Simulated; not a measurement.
Calculated with an electronic-structure code (gas phase, PBE0-D4/def2-TZVP geometries, no zero-point term in ΔE). CCSD(T)/CBS adds triple-zeta CCSD(T) − MP2 to the extrapolated MP2 energy (def2 sets, frozen cores). This one scheme is used for every species. Functionals use def2-TZVPP. B3LYP here is the variant with VWN-RPA as its local correlation; programs differ in this. Each species was taken in one conformer, which may not be the lowest.

Reaction (substitution at a C–B bond): `OC(F)B([SiH3])Cl` + H–F → `OC(F)F` + `[SiH3]BCl`

`OC(F)B([SiH3])Cl`:

```xyz
11

O    -1.730    0.547    0.019
C    -1.161   -0.693    0.186
F    -1.170   -1.401   -1.027
B     0.384   -0.508    0.535
Si    1.538    0.840   -0.429
Cl    1.051   -1.514    1.788
H    -2.687    0.465   -0.034
H    -1.728   -1.318    0.886
H     1.002    1.185   -1.770
H     1.574    2.071    0.409
H     2.928    0.327   -0.563
```

H–F:

Cartesian coordinates in Å:
```
F 0.167 -0.424 -0.060
H -0.167 0.424 0.060
```

`OC(F)F`:

```xyz
6

O     0.666    0.851    0.136
C    -0.215   -0.165    0.204
F     0.370   -1.349   -0.100
F    -1.219   -0.011   -0.694
H     1.031    0.888   -0.757
H    -0.633   -0.215    1.210
```

`[SiH3]BCl`:

```xyz
7

Si    0.584   -0.267   -0.583
B    -0.787    0.236    0.808
Cl   -1.301    1.883    1.025
H     1.746   -0.906    0.097
H     1.062    0.896   -1.374
H    -0.010   -1.276   -1.505
H    -1.294   -0.566    1.532
```

(1) Is it downhill or uphill in electronic energy at CCSD(T)/CBS, and by how much? (An estimate is asked.)

(2) What do these levels give: B3LYP-D4, ωB97M-V, B2PLYP, PBE, r2SCAN, B3LYP, HF/def2-TZVPP, MP2/def2-TZVPP, SCS-MP2/def2-TZVPP, CCSD(T)/def2-TZVPP, MP2/def2-QZVPP, SCS-MP2/def2-QZVPP? (Estimate.)

Largest T1 diagnostic among the species: 0.014.

Results:

(1) Computed: Uphill: ΔE = +3.5 kcal/mol.

(2) Computed: B3LYP-D4 1.5, ωB97M-V 0.7, B2PLYP 0.2, PBE 0.5, r2SCAN -0.6, B3LYP -1.2, HF/def2-TZVPP -6.0, MP2/def2-TZVPP 3.2, SCS-MP2/def2-TZVPP 1.5, CCSD(T)/def2-TZVPP 1.6, MP2/def2-QZVPP 4.3, SCS-MP2/def2-QZVPP 2.6 kcal/mol.

The D4 term adds +2.7 kcal/mol with B3LYP and +1.6 kcal/mol with PBE0; it sums over pairs of atoms, weighted by their polarisabilities, and B3LYP, whose exchange is more repulsive, gets the larger term. From PBE to PBE0 (25 % exact exchange), in def2-TZVPP and without D4, ΔE moves by −0.8 kcal/mol.

Wall-clock times of runs on species here (2 to 11 atoms): PBE0-D4/def2-TZVPP single point (4 runs), 0.15 to 4.9 s each on 2 to 4 threads; CCSD(T)/def2-QZVPP single point (2 runs), 0.75 to 5.5 s each on 2 threads, plus one NVIDIA H100 GPU for one of the runs; B97M-V/def2-TZVPP single point (3 runs), 0.45 to 6.5 s each on 2 threads; CCSD(T)/def2-TZVPP single point (4 runs), 0.25 s to 6.3 min each on 2 to 4 threads, plus one NVIDIA H100 GPU for one of the runs; MP2/def2-QZVPP single point (2 runs), 7.5 to 36 s each on 2 to 4 threads; PBE0-D4/def2-TZVP relaxation (4 runs), 0.76 s to 2.3 min each on 2 to 4 threads. They ran on AMD EPYC 7R13 or Arm Neoverse V1 (where recorded). Some hosts and some GPUs were shared with other jobs. The program was a development build.
